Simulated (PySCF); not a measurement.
## Finite-field polarisability of Mg⁺ (magnesium, charge +1)

[Ne] 3s1, 2S determinant. Computed with PySCF 2.14 in def2-QZVPPD, with the non-relativistic Hamiltonian (point nucleus). Frozen: 1s2. Energy changes in a uniform field (μhartree):

```
axis  F (au)        HF       MP2      CCSD   CCSD(T)
   x  0.0023  -102.596   -93.732   -93.945   -93.669
   x  0.0046  -410.279  -374.911  -375.748  -374.643
```

(1) Derive α along x at CCSD(T) from the two fields.

(2) And the mean polarisability at each level?

## Answers

(1) With ΔE = −αF²/2 − γF⁴/24, α = −(16 ΔE(F) − ΔE(2F))/(6F²) = 35.41 bohr³.

(2) HF 38.79, MP2 35.44, CCSD 35.52, CCSD(T) 35.41 bohr³.
